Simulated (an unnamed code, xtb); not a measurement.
One start relaxed at several levels (xtb for GFN2-xTB, else the unnamed code in def2-TZVP; the unnamed code runs restricted): SiCl2(CH3)2, start shape: square pyramidal with the centre at the apex.

```xyz
11

Si    -0.2763     1.0141     0.3452
Cl    -0.6536     1.8384    -1.5649
Cl    -2.3721     0.7588     0.2309
C     -0.4299    -0.7375     0.9404
H     -0.7708    -1.3714     0.1217
H      0.5402    -1.0889     1.2915
H     -1.1497    -0.7823     1.7576
C      1.0789     0.2103    -0.6363
H      2.0445     0.5879    -0.3004
H      1.0413    -0.8694    -0.4921
H      0.9474     0.4398    -1.6938
```
Charge 0, spin multiplicity 1.

Bonds are judged by distance (1.2 times the sum of covalent radii, 1.32 for bridging hydrogen, 1.5 where pieces are held stiffly; atoms across a flat four-ring of two O, N, S or halogen bridges, and doubly bridged s-block atoms, are not joined).

```json
[
 {"level": "GFN2-xTB", "first stationary point": "minimum", "lowering from it (kcal/mol)": "0.0", "final structure": "same bonds, tetrahedral", "point group": "C2v", "Cl–Si bonds (Å)": "2.033", "C–Si bonds (Å)": "1.901", "C–H bonds (Å)": "1.086 to 1.087", "lowest mode (cm⁻¹)": "95", "rough cost (core-s, shared machine)": "-"},
 {"level": "PBE", "first stationary point": "minimum", "lowering from it (kcal/mol)": "0.0", "final structure": "same bonds, tetrahedral", "point group": "C2v", "Cl–Si bonds (Å)": "2.076", "C–Si bonds (Å)": "1.864", "C–H bonds (Å)": "1.098 to 1.100", "lowest mode (cm⁻¹)": "150", "rough cost (core-s, shared machine)": "400"},
 {"level": "PBE0", "first stationary point": "minimum", "lowering from it (kcal/mol)": "0.0", "final structure": "same bonds, tetrahedral", "point group": "C2v", "Cl–Si bonds (Å)": "(withheld)", "C–Si bonds (Å)": "(withheld)", "C–H bonds (Å)": "(withheld)", "lowest mode (cm⁻¹)": "(withheld)", "rough cost (core-s, shared machine)": "700"}
]
```

### Question
Estimate the withheld PBE0 entries.

### Answer

- PBE0, Cl–Si bonds (Å): 2.059
- PBE0, C–Si bonds (Å): 1.852
- PBE0, C–H bonds (Å): 1.091 to 1.093
- PBE0, lowest mode (cm⁻¹): 156
